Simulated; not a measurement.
TiCp2(OMe) (C11H13OTi): single points at one geometry.

```yaml
crystal:
  periodic: [false, false, false]
  atoms:
    - {symbol: Ti, position_ang: [0.012080, -0.003992, -0.131871]}
    - {symbol: C, position_ang: [0.533352, 0.494245, 2.150498]}
    - {symbol: C, position_ang: [-0.020691, -0.808349, 2.122413]}
    - {symbol: C, position_ang: [-1.360585, -0.712207, 1.658556]}
    - {symbol: C, position_ang: [-1.635616, 0.663441, 1.426154]}
    - {symbol: C, position_ang: [-0.457321, 1.409831, 1.703340]}
    - {symbol: H, position_ang: [1.561180, 0.746957, 2.414763]}
    - {symbol: H, position_ang: [0.506158, -1.733287, 2.361383]}
    - {symbol: H, position_ang: [-2.060361, -1.539633, 1.534269]}
    - {symbol: H, position_ang: [-2.582333, 1.074366, 1.077313]}
    - {symbol: H, position_ang: [-0.344898, 2.491631, 1.621093]}
    - {symbol: C, position_ang: [0.171657, -0.070287, -2.488027]}
    - {symbol: C, position_ang: [-0.048900, 1.285078, -2.127345]}
    - {symbol: C, position_ang: [-1.358388, 1.377712, -1.578312]}
    - {symbol: C, position_ang: [-1.930615, 0.083282, -1.581453]}
    - {symbol: C, position_ang: [-0.978714, -0.822150, -2.128190]}
    - {symbol: H, position_ang: [1.100748, -0.479537, -2.882078]}
    - {symbol: H, position_ang: [0.651990, 2.109836, -2.263102]}
    - {symbol: H, position_ang: [-1.826705, 2.285478, -1.195454]}
    - {symbol: H, position_ang: [-2.917809, -0.182787, -1.201572]}
    - {symbol: H, position_ang: [-1.118051, -1.894720, -2.269979]}
    - {symbol: O, position_ang: [1.702098, -0.689889, -0.237459]}
    - {symbol: C, position_ang: [2.844314, -1.165201, 0.373888]}
    - {symbol: H, position_ang: [2.755946, -1.201322, 1.481141]}
    - {symbol: H, position_ang: [3.718218, -0.528649, 0.132572]}
    - {symbol: H, position_ang: [3.083247, -2.189858, 0.027457]}
basis:
  gaussian: {orbitals: def2-TZVP, fitting: {mean_field: def2-universal-jkfit}, initial_orbitals: start.molden}
magnetization: {spin_polarized: true, initial_magnetization: 1}
hamiltonian: {xc: pbe, dispersion: d4}
scf: {omitted_lower_state_checks: [starts]}
output: {orbitals: {seedname: orbitals}}
```

The file start.molden holds the orbitals of an earlier run on this structure, at another level or in another basis.

```sh
$ dft run in.yaml --threads 2 --pin off --events-out ev --progress --plain --max-ram 32768MiB --backend cuda --devices 0, --max-vram 18GiB
```

It prints (some lines left out):

```
Functional definition: PBE
1400 factors; integrals over basis functions are off by at most 8.7e-1 eV
mean field evaluation 1: about -36764.6894 eV, gradient 1.1e1 eV
mean field evaluation 2: about -36765.0385 eV, gradient 4.1e-1 eV
mean field evaluation 4: about -36765.0529 eV, gradient 1.9e-2 eV
mean field evaluation 8: about -36765.0529 eV, gradient 1.7e-5 eV
mean field -36765.05289742 eV, -1351.0907737324 hartree, gradient 1.7e-5 eV, S^2 0.754652; 0 other end points of the search recorded, 0 dependent functions left out
reference -36765.05296278 eV, -1351.0907761342 hartree; 55, 54 occupied and 440, 441 virtual orbitals, 1400 factors
Total energy: -36765.88933367 eV, -1351.1215121974 hartree
Checks for a lower state left out: starts
```

Run time 9 s (2 threads of AMD EPYC 7R13 on a shared host and a share (18 GiB) of an NVIDIA H100 80GB HBM3), peak host memory 1.1 GiB.

The first input with `gaussian: {orbitals: def2-TZVP, initial_orbitals: start.molden}`, `hamiltonian: {xc: pbe}`, `correlation: {method: rpa}` and without the key `output` (abridged; 13 s):

```
Functional definition: PBE
mean field -36765.04619029 eV, -1351.0905272497 hartree, gradient 1.9e-6 eV, S^2 0.754653
17 core orbitals not correlated: weight in the atoms' cores, before any rotation towards them, 1.000 or more for the frozen orbitals, at most 0.000 for the correlated occupied ones
Total energy: -36767.71858609 eV, -1351.1887359840 hartree
Checks for a lower state left out: starts
```

First input, but with `hamiltonian: {xc: {name: CAM-B3LYP}, dispersion: d4}` (abridged; 9 s):

```
Functional definition: CAM-B3LYP
mean field -36781.51752494 eV, -1351.6958376335 hartree, gradient 2.3e-5 eV, S^2 0.753874
Total energy: -36782.25766298 eV, -1351.7230372049 hartree
Checks for a lower state left out: starts
```

First input, but with `hamiltonian: {xc: {name: BLYP}, dispersion: d4}`, `output: {forces: true, orbitals: {seedname: orbitals}}` (abridged; 8.5 s):

```
Functional definition: BLYP
mean field -36782.91814354 eV, -1351.7473094179 hartree, gradient 1.2e-5 eV, S^2 0.753373
Total energy: -36784.68826185 eV, -1351.8123600656 hartree
Atom 0 force    -0.232723     0.091823     0.013815 eV/Å
Atom 1 force     0.325129     0.086584     0.254173 eV/Å
Atom 2 force     0.154614    -0.301127     0.243889 eV/Å
Atom 3 force    -0.293619    -0.304468     0.062170 eV/Å
Atom 4 force    -0.429262     0.179352     0.015381 eV/Å
Atom 5 force     0.015312     0.422686     0.073082 eV/Å
Atom 6 force    -0.212213    -0.054162    -0.055052 eV/Å
Atom 7 force    -0.107054     0.190007    -0.049120 eV/Å
Atom 8 force     0.145588     0.169359     0.026310 eV/Å
Atom 9 force     0.207544    -0.090723     0.075371 eV/Å
Atom 10 force    -0.022051    -0.222241     0.018564 eV/Å
Atom 11 force     0.307664    -0.130358    -0.310162 eV/Å
Atom 12 force     0.211638     0.337469    -0.158167 eV/Å
Atom 13 force    -0.247189     0.343589     0.010588 eV/Å
Atom 14 force    -0.425151    -0.046011     0.008646 eV/Å
Atom 15 force    -0.106572    -0.387081    -0.153138 eV/Å
Atom 16 force    -0.197906     0.086491     0.061816 eV/Å
Atom 17 force    -0.141581    -0.161857     0.030740 eV/Å
Atom 18 force     0.101481    -0.189130    -0.076612 eV/Å
Atom 19 force     0.209514     0.052726    -0.075066 eV/Å
Atom 20 force     0.025254     0.214264     0.030919 eV/Å
Atom 21 force     0.154353    -0.053689    -0.334157 eV/Å
Atom 22 force     0.705208    -0.292504     0.373559 eV/Å
Atom 23 force    -0.002363     0.007460    -0.114785 eV/Å
Atom 24 force    -0.093217    -0.029198     0.009445 eV/Å
Atom 25 force    -0.052398     0.080739     0.017791 eV/Å
Dipole moment:     0.020187    -0.009379     0.138846 e Å
Checks for a lower state left out: starts
```

The first input with `hamiltonian: {xc: r2scan, dispersion: d4}`, `output: {forces: true, orbitals: {seedname: orbitals}}` (abridged; 12 s):

```
Functional definition: r2SCAN
mean field -36780.12338635 eV, -1351.6446039855 hartree, gradient 2.5e-5 eV, S^2 0.756409
Total energy: -36780.36256550 eV, -1351.6533936569 hartree
Atom 0 force    -0.245715     0.097782     0.037036 eV/Å
Atom 1 force     0.034554    -0.011957     0.046858 eV/Å
Atom 2 force     0.027707    -0.015775     0.045960 eV/Å
Atom 3 force    -0.048724    -0.031541     0.043322 eV/Å
Atom 4 force    -0.084331     0.032623     0.046231 eV/Å
Atom 5 force    -0.010213     0.056995     0.042605 eV/Å
Atom 6 force    -0.336938    -0.087604    -0.104195 eV/Å
Atom 7 force    -0.170113     0.305568    -0.094109 eV/Å
Atom 8 force     0.240448     0.276948     0.033821 eV/Å
Atom 9 force     0.326885    -0.141655     0.098779 eV/Å
Atom 10 force    -0.033907    -0.365781     0.020527 eV/Å
Atom 11 force     0.052668    -0.019676    -0.056009 eV/Å
Atom 12 force     0.019481     0.043096    -0.046180 eV/Å
Atom 13 force    -0.046913     0.025795    -0.022485 eV/Å
Atom 14 force    -0.052531     0.017422    -0.022360 eV/Å
Atom 15 force    -0.020175    -0.043998    -0.044620 eV/Å
Atom 16 force    -0.315181     0.138339     0.129602 eV/Å
Atom 17 force    -0.232765    -0.276173     0.056535 eV/Å
Atom 18 force     0.164451    -0.305188    -0.114954 eV/Å
Atom 19 force     0.337889     0.083818    -0.112486 eV/Å
Atom 20 force     0.048449     0.358440     0.057397 eV/Å
Atom 21 force     0.270787    -0.105140    -0.121699 eV/Å
Atom 22 force     0.456627    -0.186975     0.253257 eV/Å
Atom 23 force    -0.017159     0.023770    -0.283781 eV/Å
Atom 24 force    -0.255613    -0.128205     0.042545 eV/Å
Atom 25 force    -0.109666     0.259070     0.068403 eV/Å
Dipole moment:     0.001998    -0.001924     0.136434 e Å
Checks for a lower state left out: starts
```

Geometry: r2SCAN-D4/def2-SVP.

Correlated methods freeze 17 core orbitals; core or outer-core shells of Ti are correlated, in sets that lack core-valence functions. Single mean-field runs in def2-TZVP are fitted with def2-universal-jkfit.
